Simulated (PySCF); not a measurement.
# Computed structure and properties of Eu(NC)3

System: Eu(NC)3 (singlet in the valence; each metal's 4f electrons, 6 of them, lie in its core potential, out of spins and levels); start: template (D3h). Method: PySCF 2.14.0, RKS r2SCAN, Eu lcecp-1-SVP with ECP52, N def2-SVP, C def2-SVP; non-relativistic Hamiltonian with scalar-relativistic core potentials where named; density fitting; no spin-orbit coupling.

Input of the relaxation:

```python
mol = gto.M(atom='''
Eu     0.00000    -0.00000     0.00000
N      2.36685    -0.00005    -0.00000
C      3.54685    -0.00007    -0.00000
N     -1.18339     2.04978     0.00000
C     -1.77336     3.07169     0.00000
N     -1.18347    -2.04973    -0.00000
C     -1.77348    -3.07163    -0.00000''',
    basis={'Eu': 'lcecp-1-SVP', 'N': 'def2-SVP', 'C': 'def2-SVP'},
    ecp={'Eu': 'lcecp-1-SVP'},
    charge=0, spin=0)
mf = dft.RKS(mol, xc='R2SCAN')
mf.grids.atom_grid = (50, 194)  # f atoms: unpruned, at least (60, 302)
mf = mf.density_fit()  # fitting sets: Eu AutoAux, N def2-universal-JKFIT, C def2-universal-JKFIT
mf.conv_tol = 1e-08; mf.max_cycle = 55
mf.kernel(dm0)  # dm0: converged density of the start geometry
# quasi-Newton relaxation in Cartesian coordinates to a largest gradient under 0.00045 Eh/bohr, steps kept in the point group
```

Run from Python with OMP_NUM_THREADS=2; the lines above give its settings. Where DIIS fails, smearing, a level shift and second-order steps follow.
It took 30 s on 2 threads of Arm Neoverse V2, on a shared host, from the converged density of the start.

Course of the relaxation:

| step | energy above end (eV) | largest force component within the symmetry (eV/Å) |
| --- | --- | --- |
| 0 | 0.3140 | 2.628 |
| 1 | 0.1132 | 1.443 |
| 2 | 0.0014 | 0.311 |
| 3 | 0.0000 | 0.017 |
| 4 | 0.0000 | 0.000 |

Relaxed geometry (D3h):

```xyz
7

Eu    0.0000    0.0000    0.0000
N     2.2447    0.0000    0.0000
C     3.4359   -0.0001    0.0000
N    -1.1223    1.9440    0.0000
C    -1.7179    2.9756    0.0000
N    -1.1224   -1.9440    0.0000
C    -1.7180   -2.9755    0.0000
```

```
    contact      Å
Eu1–N2 (NC)  2.245
Eu1–N4 (NC)  2.245
Eu1–N6 (NC)  2.245
```

On the finer grid (75, 302):

* HOMO: -7.53 eV
* LUMO: -3.83 eV
* Dipole about the centre of mass: 0.00 D
* Set of Mulliken populations of Eu1 outside the core potential: s 2.20, p 6.23, d 1.11, f 0.06
* D3(BJ) dispersion energy (not in the energies): -0.052 eV

| atom | Mulliken (e) | Löwdin (e) | spin (e) |
| --- | --- | --- | --- |
| Eu1 | 1.40 | 0.91 | 0.00 |
| N2 | -0.36 | -0.25 | 0.00 |
| C3 | -0.10 | -0.05 | 0.00 |
| N4 | -0.36 | -0.25 | 0.00 |
| C5 | -0.10 | -0.05 | 0.00 |
| N6 | -0.36 | -0.25 | 0.00 |
| C7 | -0.10 | -0.05 | 0.00 |

The 4f levels lie in the core potential and are missing. Their spin isn't counted.

No frequency check is given for this geometry.

Taking off one NC (charge -1, singlet; the rest: singlet) in vacuum, both parts rigid, costs 8.81 eV; the small basis without counterpoise inflates it. Most of it is the attraction of opposite charges; other ways to part are cheaper, and one spin state was tried for the rest.

Rigid scan of NC along the line from its metal:

(distance to N2 (Å), energy (eV)): (1.94, 0.914), (2.04, 0.352), (2.14, 0.076), (2.24, 0.000), (2.34, 0.059), (2.44, 0.211), (2.64, 0.663), (2.94, 1.463), (3.34, 2.447), (3.84, 3.374)

One start shape was tried, so this needn't be the lowest isomer.

An lcecp potential fixes the number of 4f electrons, so in runs with it no electron can move into or out of that shell.
